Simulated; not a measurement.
Reactions of CH$_{6}$FGaOSi (`[OH][Ga]([F])[CH2][SiH3]`).

Gas-phase electronic energies from the program, PBE0-D4/def2-TZVP geometries. CBS: MP2 limit from def2 TZ/QZ plus the TZ coupled-cluster correction, frozen cores. This one scheme is used for every species, atoms too. DFT in def2-TZVPP. No spin–orbit coupling; open shells (•) take unrestricted orbitals. Spin–orbit coupling would lower the free atoms: a little for C, F, O, Si; clearly for Ga. Bonds to Br, Ga are less sure, by a few kJ/mol each and by 10 to 20 or more in all where they break to atoms, as the def2 sets lack core-valence functions. Scalar relativity is left out up to krypton. Each species was taken in one conformer, which may not be the lowest.

| reaction | CCSD(T)/CBS(def2) (eV) |
| --- | --- |
| `[OH][Ga]([F])[CH2][SiH3]` → `[CH2][SiH3]`• + `[OH][Ga][F]`• | 3.60 |
| `[OH][Ga]([F])[CH2][SiH3]` + HBr → `[OH][Ga]([F])[Br]` + `C[SiH3]` | -1.11 |
| `[OH][Ga]([F])[CH2][SiH3]` + H₂ → `[OH][GaH][CH2][SiH3]` + H–F | 0.72 |
| `[OH][Ga]([F])[CH2][SiH3]` → C• + F• + Ga• + 6 H• + O• + Si• | 39.13 |
| `[OH][Ga]([F])[CH2][SiH3]` + `CC#CC(F)F` → `[OH][GaH][CH2][SiH3]` + `CC#CC(F)(F)F` | ? |
| `[OH][Ga]([F])[CH2][SiH3]` + `COB(O)Br` → `C[O][Ga]([OH])[CH2][SiH3]` + `OB(F)Br` | 0.26 |
| `[OH][Ga]([F])[CH2][SiH3]` + CH₃OH → `C[O][Ga]([OH])[CH2][SiH3]` + H–F | 0.27 |
| `[OH][Ga]([F])[CH2][SiH3]` + CH₄ → `C[CH2][Ga]([OH])[F]` + SiH₄ | ? |
| `[OH][Ga]([F])[CH2][SiH3]` + H₂O → `O[CH2][Ga]([OH])[F]` + SiH₄ | ? |
| `[OH][Ga]([F])[CH2][SiH3]` + `O[CH2][GaH2]` → `O[CH2][Ga]([OH])[F]` + `[SiH3][CH2][GaH2]` | -0.04 |

**Question.** Fill in the missing values. (An estimate is asked.)

**Answer.** The program gave: `[OH][Ga]([F])[CH2][SiH3]` + `CC#CC(F)F` → `[OH][GaH][CH2][SiH3]` + `CC#CC(F)(F)F`: +1.31 eV; `[OH][Ga]([F])[CH2][SiH3]` + CH₄ → `C[CH2][Ga]([OH])[F]` + SiH₄: +0.68 eV; `[OH][Ga]([F])[CH2][SiH3]` + H₂O → `O[CH2][Ga]([OH])[F]` + SiH₄: +1.36 eV.

Largest T1 diagnostic: 0.018, for `[OH][Ga][F]`•.

Wall times of runs on species here (2 to 15 atoms): PBE0-D4/def2-TZVPP single point (22 runs), 0.05 to 7 s each on 2 to 4 threads, plus one NVIDIA H100 GPU for one of the runs; PBE0-D4/def2-TZVP vibrational analysis (19 runs), 0.15 s to 3.2 min each on 2 to 4 threads, plus one NVIDIA H100 GPU for one of the runs. They ran on various AMD EPYC, Arm Neoverse and Intel Xeon processors (where recorded). Some hosts and some GPUs were shared, and the program was a development build.
